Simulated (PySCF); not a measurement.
Screening by computed properties: pick the candidate that meets the target.

Each SMILES stands for a single optimised conformer of the isolated species, non-relativistic unless stated. Electronic properties by PySCF.

Dipoles, sizes and rotational constants follow the conformer. The torsions of the flexible species, by atom-mapped SMILES:
- `[CH3:1]/[CH:2]=[CH:3]/[N:4]=[CH:5]/[CH3:6]`: C2–C3–N4–C5 180°
- `[CH2:1]=[CH:2][N:3]1[CH2:4][CH2:5][CH2:6]1`: C1–C2–N3–C4 24°
- `[CH2:1]=[CH:2][c:3]1[n:4][cH:5][c:6]([CH3:7])[cH:8][p:9]1`: C1–C2–C3–N4 180°
- `[cH:1]1[cH:2][c:3]([P:4]2[CH2:5][CH2:6]2)[cH:7][cH:8][n:9]1`: C2–C3–P4–C5 116°
- `[CH2:1]=[N:2][C:3](=[CH2:4])[CH2:5][CH3:6]`: C1–N2–C3–C4 51°, N2–C3–C5–C6 -66°

The conformers of `C[C@H]1C=NCC1` aren't listed.

(1) Wanted: HOMO–LUMO gap between 9.5 eV and 11 eV (wB97X-D/def2-SVPD) and smallest rotational constant above 1.7 GHz (GFN2-xTB), at GFN2-xTB geometries. Which candidate meets both?
A. `N1(C=C)CCC1`
B. `[C-]#[N+]C(C)(C)C`
C. `c1(C=C)ncc(cp1)C`
D. `c1cc(P2CC2)ccn1`
E. `C/C=C/N=C/C`

(2) Wanted: electronic spatial extent ⟨r²⟩ about the centre of nuclear charge above 1200 bohr² (wB97X-D/def2-SVPD) and lowest singlet excitation below 4 eV (TDDFT wB97X-D/def2-SVPD), at GFN2-xTB geometries. Which candidate meets both?
A. `[C-]#[N+]C(C)(C)C`
B. `c1(P2CC2)ccncc1`
C. `C/C=C/N=C/C`
D. `C=CN1CCC1`
E. `C=NC(=C)CC`
F. `C=CC1=PC=C(C)C=N1`

(3) Wanted: HOMO energy below -8.8 eV (wB97X-D/def2-SVPD) and static isotropic polarisability below 64 au (wB97X-D/def2-SVPD), at GFN2-xTB geometries. Which candidate meets both?
A. `c1cc(P2CC2)ccn1`
B. `C=NC(=C)CC`
C. `[C-]#[N+]C(C)(C)C`
D. `C[C@H]1C=NCC1`
E. `C=CN1CCC1`
F. `C/C=C/N=C/C`

(4) Wanted: dipole moment between 2 D and 3 D (wB97X-D/def2-SVPD) and lowest triplet excitation (Tamm–Dancoff) above 3.8 eV (TDA wB97X-D/def2-SVPD), at GFN2-xTB geometries. Which candidate meets both?
A. `[C-]#[N+]C(C)(C)C`
B. `c1cc(P2CC2)ccn1`
C. `C/C=C/N=C/C`
D. `C=CN1CCC1`

## Answers

(1) A. Computed values:
```
          species  HOMO–LUMO gap  smallest rotational constant
 c1(C=C)ncc(cp1)C        7.98 eV                     0.758 GHz
      C/C=C/N=C/C        9.46 eV                     1.268 GHz
  c1cc(P2CC2)ccn1        9.64 eV                     0.837 GHz
      N1(C=C)CCC1        9.80 eV                     2.154 GHz
[C-]#[N+]C(C)(C)C       12.58 eV                     2.987 GHz
```

(2) F. Computed values:
| species | electronic spatial extent ⟨r²⟩ about the centre of nuclear charge | lowest singlet excitation |
| --- | --- | --- |
| [C-]#[N+]C(C)(C)C | 574 bohr² | 8.14 eV |
| C=CN1CCC1 | 613 bohr² | 5.74 eV |
| C=NC(=C)CC | 656 bohr² | 4.43 eV |
| C/C=C/N=C/C | 955 bohr² | 4.78 eV |
| c1(P2CC2)ccncc1 | 1410 bohr² | 4.89 eV |
| C=CC1=PC=C(C)C=N1 | 1501 bohr² | 3.75 eV |

(3) D. Computed values:
| species | HOMO energy | static isotropic polarisability |
| --- | --- | --- |
| [C-]#[N+]C(C)(C)C | -10.48 eV | 64.9 au |
| C[C@H]1C=NCC1 | -9.17 eV | 63.1 au |
| c1cc(P2CC2)ccn1 | -9.01 eV | 107.6 au |
| C=NC(=C)CC | -8.51 eV | 70.5 au |
| C/C=C/N=C/C | -8.38 eV | 78.4 au |
| C=CN1CCC1 | -7.41 eV | 68.9 au |

(4) B. Computed values:
| species | dipole moment | lowest triplet excitation (Tamm–Dancoff) |
| --- | --- | --- |
| C/C=C/N=C/C | 1.30 D | 3.44 eV |
| C=CN1CCC1 | 1.83 D | 4.09 eV |
| c1cc(P2CC2)ccn1 | 2.18 D | 4.25 eV |
| [C-]#[N+]C(C)(C)C | 4.04 D | 6.10 eV |

Timing: 7 timed runs behind this (TDDFT wB97X-D/def2-SVPD; inputs of 15 to 17 atoms) needed 27 s to 3 min of wall time each (median 32 s), on one thread of Arm Neoverse N1 or Arm Neoverse V1 (where recorded). Some hosts were shared with other jobs.
